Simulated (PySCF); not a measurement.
Positional isomers: quinoline boryl. All species are isolated molecules in the gas phase. One relaxed conformer stands for each flexible species; it need not be the lowest. Strings in code marks are SMILES.

Method: M06-2X/def2-TZVP // B3LYP-D3(BJ)/def2-SVP (PySCF). All candidates: neutral, multiplicity 1. Excitations are Tamm–Dancoff values on a coarser integration grid. The basis has no diffuse functions, so Rydberg states are missing or too high.

The S1 excitation (TDA) is 4.21 eV, the HOMO comes out as -8.07 eV and the LUMO is -1.71 eV.

### Question
Name which member has these values.
(A) `Bc1cccc2cccnc12`
(B) `Bc1ccnc2ccccc12`
(C) `Bc1cnc2ccccc2c1`
(D) `Bc1ccc2ccccc2n1`

### Answer
C, `Bc1cnc2ccccc2c1`. The others give `Bc1cccc2cccnc12`: 4.15 eV, -8.10 eV, -1.52 eV; `Bc1ccc2ccccc2n1`: 3.50 eV, -7.96 eV, -1.74 eV; `Bc1ccnc2ccccc12`: 3.78 eV, -7.98 eV, -1.90 eV
